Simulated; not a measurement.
# Molecular dynamics of AlCl2FH

Input:

```yaml
crystal:
  periodic: [false, false, false]
  atoms:
    - { symbol: Al, position_ang: [-0.346703, 0.0, -0.189529] }
    - { symbol: F, position_ang: [-0.109215, -1.0e-06, 2.366338] }
    - { symbol: H, position_ang: [1.190354, 0.0, -0.575599] }
    - { symbol: Cl, position_ang: [-1.721007, 0.0, -1.813625] }
    - { symbol: Cl, position_ang: [0.406372, 1.0e-06, 3.997415] }
magnetization:
  spin_polarized: true
  initial_magnetization: 1
basis:
  gaussian: { orbitals: def2-SVP }
hamiltonian:
  xc: hf
md:
  timestep: 0.5
  n_steps: 200
  ensemble: nve
  temperature: 100.0
  initial_velocities: maxwell_boltzmann
  seed: 3588
```

Command:

```bash
$ dft run input.yaml --threads 1 --pin off --max-ram 2048MiB --backend cpu --events-out ev --progress --plain --runs-dir out
```

It starts at the highest image of a converged band. Of that band: A structure lower than the last end lies on the path between it and the top, so the climb from that side starts below the end, which may itself be a saddle point or a shallow side well. Neighbouring images differ by up to 2.3 eV, so the band resolves the path poorly. A vibrational analysis at the climbing image gives 2 clearly imaginary modes (701i, 109i cm⁻¹): a point of higher order. A lower path may pass nearby, or the ends, which weren't checked, may share the extra mode.

Output, in part (one step line in 4, the closing report, with atoms numbered from 0):

```
md step     0: t =     0.00 fs  T =   100.0 K  F+E_penalty+E_count = -34297.46310552 eV  E_kin = 0.038778 eV  conserved = -34297.42432752 eV  (96 SCF iters)
md step     4: t =     2.00 fs  T =    96.9 K  F+E_penalty+E_count = -34297.46189365 eV  E_kin = 0.037577 eV  conserved = -34297.42431681 eV  (64 SCF iters)
md step     8: t =     4.00 fs  T =    92.1 K  F+E_penalty+E_count = -34297.46003650 eV  E_kin = 0.035733 eV  conserved = -34297.42430334 eV  (64 SCF iters)
md step    12: t =     6.00 fs  T =    92.9 K  F+E_penalty+E_count = -34297.46034598 eV  E_kin = 0.036034 eV  conserved = -34297.42431188 eV  (64 SCF iters)
md step    16: t =     8.00 fs  T =    94.9 K  F+E_penalty+E_count = -34297.46114015 eV  E_kin = 0.036818 eV  conserved = -34297.42432216 eV  (64 SCF iters)
md step    20: t =    10.00 fs  T =    92.9 K  F+E_penalty+E_count = -34297.46032893 eV  E_kin = 0.036017 eV  conserved = -34297.42431186 eV  (65 SCF iters)
md step    24: t =    12.00 fs  T =    92.5 K  F+E_penalty+E_count = -34297.46016792 eV  E_kin = 0.035871 eV  conserved = -34297.42429725 eV  (64 SCF iters)
md step    28: t =    14.00 fs  T =   102.2 K  F+E_penalty+E_count = -34297.46392687 eV  E_kin = 0.039626 eV  conserved = -34297.42430052 eV  (66 SCF iters)
md step    32: t =    16.00 fs  T =   120.3 K  F+E_penalty+E_count = -34297.47098076 eV  E_kin = 0.046665 eV  conserved = -34297.42431596 eV  (65 SCF iters)
md step    36: t =    18.00 fs  T =   138.6 K  F+E_penalty+E_count = -34297.47807679 eV  E_kin = 0.053757 eV  conserved = -34297.42432015 eV  (62 SCF iters)
md step    40: t =    20.00 fs  T =   155.0 K  F+E_penalty+E_count = -34297.48443727 eV  E_kin = 0.060125 eV  conserved = -34297.42431254 eV  (61 SCF iters)
md step    44: t =    22.00 fs  T =   173.7 K  F+E_penalty+E_count = -34297.49166585 eV  E_kin = 0.067345 eV  conserved = -34297.42432084 eV  (55 SCF iters)
md step    48: t =    24.00 fs  T =   190.0 K  F+E_penalty+E_count = -34297.49803340 eV  E_kin = 0.073690 eV  conserved = -34297.42434327 eV  (54 SCF iters)
md step    52: t =    26.00 fs  T =   192.4 K  F+E_penalty+E_count = -34297.49895440 eV  E_kin = 0.074608 eV  conserved = -34297.42434620 eV  (72 SCF iters)
md step    56: t =    28.00 fs  T =   179.8 K  F+E_penalty+E_count = -34297.49404991 eV  E_kin = 0.069725 eV  conserved = -34297.42432497 eV  (65 SCF iters)
md step    60: t =    30.00 fs  T =   165.1 K  F+E_penalty+E_count = -34297.48834372 eV  E_kin = 0.064038 eV  conserved = -34297.42430592 eV  (111 SCF iters)
md step    64: t =    32.00 fs  T =   160.4 K  F+E_penalty+E_count = -34297.48650120 eV  E_kin = 0.062197 eV  conserved = -34297.42430459 eV  (50 SCF iters)
md step    68: t =    34.00 fs  T =   167.2 K  F+E_penalty+E_count = -34297.48916500 eV  E_kin = 0.064856 eV  conserved = -34297.42430937 eV  (50 SCF iters)
md step    72: t =    36.00 fs  T =   183.5 K  F+E_penalty+E_count = -34297.49547745 eV  E_kin = 0.071173 eV  conserved = -34297.42430495 eV  (46 SCF iters)
md step    76: t =    38.00 fs  T =   211.3 K  F+E_penalty+E_count = -34297.50622798 eV  E_kin = 0.081922 eV  conserved = -34297.42430581 eV  (50 SCF iters)
md step    80: t =    40.00 fs  T =   248.6 K  F+E_penalty+E_count = -34297.52072064 eV  E_kin = 0.096391 eV  conserved = -34297.42432972 eV  (47 SCF iters)
md step    84: t =    42.00 fs  T =   281.2 K  F+E_penalty+E_count = -34297.53338780 eV  E_kin = 0.109036 eV  conserved = -34297.42435174 eV  (72 SCF iters)
md step    88: t =    44.00 fs  T =   296.1 K  F+E_penalty+E_count = -34297.53917008 eV  E_kin = 0.114825 eV  conserved = -34297.42434506 eV  (59 SCF iters)
md step    92: t =    46.00 fs  T =   296.6 K  F+E_penalty+E_count = -34297.53932924 eV  E_kin = 0.115004 eV  conserved = -34297.42432480 eV  (62 SCF iters)
md step    96: t =    48.00 fs  T =   294.1 K  F+E_penalty+E_count = -34297.53837644 eV  E_kin = 0.114059 eV  conserved = -34297.42431706 eV  (63 SCF iters)
md step   100: t =    50.00 fs  T =   293.7 K  F+E_penalty+E_count = -34297.53821303 eV  E_kin = 0.113892 eV  conserved = -34297.42432136 eV  (255 SCF iters)
md step   104: t =    52.00 fs  T =   293.6 K  F+E_penalty+E_count = -34297.53814855 eV  E_kin = 0.113833 eV  conserved = -34297.42431523 eV  (104 SCF iters)
md step   108: t =    54.00 fs  T =   297.7 K  F+E_penalty+E_count = -34297.53974455 eV  E_kin = 0.115449 eV  conserved = -34297.42429539 eV  (112 SCF iters)
md step   112: t =    56.00 fs  T =   317.1 K  F+E_penalty+E_count = -34297.54724512 eV  E_kin = 0.122952 eV  conserved = -34297.42429281 eV  (111 SCF iters)
md step   116: t =    58.00 fs  T =   352.7 K  F+E_penalty+E_count = -34297.56110318 eV  E_kin = 0.136788 eV  conserved = -34297.42431548 eV  (113 SCF iters)
md step   120: t =    60.00 fs  T =   392.1 K  F+E_penalty+E_count = -34297.57638917 eV  E_kin = 0.152057 eV  conserved = -34297.42433231 eV  (111 SCF iters)
md step   124: t =    62.00 fs  T =   425.2 K  F+E_penalty+E_count = -34297.58922529 eV  E_kin = 0.164892 eV  conserved = -34297.42433296 eV  (107 SCF iters)
md step   128: t =    64.00 fs  T =   451.0 K  F+E_penalty+E_count = -34297.59922385 eV  E_kin = 0.174887 eV  conserved = -34297.42433642 eV  (97 SCF iters)
md step   132: t =    66.00 fs  T =   467.4 K  F+E_penalty+E_count = -34297.60558437 eV  E_kin = 0.181235 eV  conserved = -34297.42434929 eV  (98 SCF iters)
md step   136: t =    68.00 fs  T =   467.5 K  F+E_penalty+E_count = -34297.60562587 eV  E_kin = 0.181275 eV  conserved = -34297.42435109 eV  (100 SCF iters)
md step   140: t =    70.00 fs  T =   451.4 K  F+E_penalty+E_count = -34297.59937380 eV  E_kin = 0.175050 eV  conserved = -34297.42432369 eV  (95 SCF iters)
md step   144: t =    72.00 fs  T =   435.8 K  F+E_penalty+E_count = -34297.59327263 eV  E_kin = 0.168982 eV  conserved = -34297.42429109 eV  (95 SCF iters)
md step   148: t =    74.00 fs  T =   439.4 K  F+E_penalty+E_count = -34297.59470127 eV  E_kin = 0.170410 eV  conserved = -34297.42429141 eV  (97 SCF iters)
md step   152: t =    76.00 fs  T =   463.2 K  F+E_penalty+E_count = -34297.60391713 eV  E_kin = 0.179604 eV  conserved = -34297.42431333 eV  (93 SCF iters)
md step   156: t =    78.00 fs  T =   494.8 K  F+E_penalty+E_count = -34297.61619126 eV  E_kin = 0.191865 eV  conserved = -34297.42432593 eV  (93 SCF iters)
md step   160: t =    80.00 fs  T =   526.2 K  F+E_penalty+E_count = -34297.62837835 eV  E_kin = 0.204048 eV  conserved = -34297.42433062 eV  (99 SCF iters)
md step   164: t =    82.00 fs  T =   553.5 K  F+E_penalty+E_count = -34297.63896961 eV  E_kin = 0.214628 eV  conserved = -34297.42434177 eV  (97 SCF iters)
md step   168: t =    84.00 fs  T =   569.1 K  F+E_penalty+E_count = -34297.64504869 eV  E_kin = 0.220695 eV  conserved = -34297.42435417 eV  (106 SCF iters)
md step   172: t =    86.00 fs  T =   565.5 K  F+E_penalty+E_count = -34297.64363048 eV  E_kin = 0.219285 eV  conserved = -34297.42434559 eV  (107 SCF iters)
md step   176: t =    88.00 fs  T =   547.4 K  F+E_penalty+E_count = -34297.63657907 eV  E_kin = 0.212264 eV  conserved = -34297.42431523 eV  (103 SCF iters)
md step   180: t =    90.00 fs  T =   531.9 K  F+E_penalty+E_count = -34297.63054875 eV  E_kin = 0.206251 eV  conserved = -34297.42429772 eV  (105 SCF iters)
md step   184: t =    92.00 fs  T =   529.4 K  F+E_penalty+E_count = -34297.62960087 eV  E_kin = 0.205295 eV  conserved = -34297.42430584 eV  (104 SCF iters)
md step   188: t =    94.00 fs  T =   536.8 K  F+E_penalty+E_count = -34297.63247740 eV  E_kin = 0.208167 eV  conserved = -34297.42431090 eV  (139 SCF iters)
md step   192: t =    96.00 fs  T =   551.8 K  F+E_penalty+E_count = -34297.63826708 eV  E_kin = 0.213962 eV  conserved = -34297.42430473 eV  (104 SCF iters)
md step   196: t =    98.00 fs  T =   577.4 K  F+E_penalty+E_count = -34297.64820263 eV  E_kin = 0.223893 eV  conserved = -34297.42430979 eV  (109 SCF iters)
md step   200: t =   100.00 fs  T =   609.9 K  F+E_penalty+E_count = -34297.66084310 eV  E_kin = 0.236507 eV  conserved = -34297.42433580 eV  (146 SCF iters)
Total energy: -34297.66084310 eV, -1260.4157881945 hartree
Atom 0 at    -0.668223    -0.158984    -0.326562 Å, force     0.233910     0.201559     0.032219 eV/Å
Atom 1 at     0.188717    -0.029597     2.668314 Å, force     0.122394     0.017977     0.722174 eV/Å
Atom 2 at     0.349196     1.031218     0.008480 Å, force    -0.129653    -0.182718    -0.038367 eV/Å
Atom 3 at    -1.704932     0.066530    -2.163463 Å, force    -0.111909    -0.012168    -0.116611 eV/Å
Atom 4 at     0.499261     0.041015     4.273108 Å, force    -0.114742    -0.024650    -0.599415 eV/Å
Dipole moment:     0.213002    -0.148252     0.789615 e Å
```

The run went to its last step. The conserved energy stayed within 0.0084 meV per atom of its start (net change -0.0016 meV per atom), so the integration is sound. The kinetic energy rose, since the run started high on the potential surface and went downhill. It ends in pieces (AlClH + ClF), so much of that is their flight and rotation, not heat. A run of 0.1 ps of so small a system gives no equilibrium averages.

Between its relaxed ends the band would form F2–Cl5 and break Al1–F2. These pairs go: F2–Cl5 1.71 → 1.64 Å, Al1–F2 2.57 → 3.12 Å. In the last frame they stand as after the step (other bonds may differ from the relaxed reactants and products). It ends as AlClH + ClF. Pairs count as bonded within 1.25 times the sum of covalent radii (0.12 Å more for H–H).

Last frame:

```xyz
5
Properties=species:S:1:pos:R:3
Al -0.668 -0.159 -0.327
F 0.189 -0.030 2.668
H 0.349 1.031 0.009
Cl -1.705 0.067 -2.163
Cl 0.499 0.041 4.273
```

Time of the run: 6.1 min on 1 thread of Arm Neoverse V1, with other jobs on the host, peak memory 0.19 GiB.
